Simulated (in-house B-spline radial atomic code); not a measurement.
Ionisation energies along the 93-electron series, configuration [Rn] 5f7, as differences of self-consistent energies. Dirac energy differences include first-order Breit, QED and recoil terms. NIST's values go from ground level to ground level; the uncertainty of those that are theory runs from under 0.1 % in few-electron ions to several per cent in heavy many-electron ones. Computed with an all-electron radial atomic-structure program (B-spline basis): Dirac-Hartree-Fock, average of the configuration, finite nuclei.

```
 ion  configuration after  ionisation energy (eV)  IE/(q+1)² (eV)  Breit and QED recoil part (eV)  tabulated value (eV)    tabulated kind  computed minus tabulated (eV)
Am2+             [Rn] 5f6                   19.20          2.1339                         0.11287                  21.7    semi-empirical                          -2.50
Cm3+             [Rn] 5f6                       ?               ?                               ?                     ?    semi-empirical                              ?
Bk4+             [Rn] 5f6                       ?               ?                               ?                     ?  tabulated theory                              ?
Cf5+             [Rn] 5f6                   72.41          2.0114                         0.17836                    75  tabulated theory                          -2.59
Es6+             [Rn] 5f6                   93.55          1.9092                         0.19294                    97  tabulated theory                          -3.45
Fm7+             [Rn] 5f6                  116.19          1.8155                         0.20561                   120  tabulated theory                          -3.81
Md8+             [Rn] 5f6                  140.27          1.7317                         0.21671                 143.9  tabulated theory                          -3.63
```

(1) Fill in the row of Cm3+.

(2) Fill in the row of Bk4+.

Where a p, d or f electron is removed, the computed value is a mean over both j, so part of the spin-orbit splitting enters the gap to the tabulated one, beside averaging over terms, missing correlation and the tabulated value's own uncertainty.

Answers

(1) ionisation energy (eV): 35.05; IE/(q+1)² (eV): 2.1905; Breit and QED recoil part (eV): 0.14038; tabulated value (eV): 37.7; computed minus tabulated (eV): -2.65.

(2) ionisation energy (eV): 52.86; IE/(q+1)² (eV): 2.1145; Breit and QED recoil part (eV): 0.16126; tabulated value (eV): 56; computed minus tabulated (eV): -3.14.

Cost: 14 timed runs behind this took 1.4 to 2.5 s of wall time each (median 1.9 s), on one thread (processor not recorded).
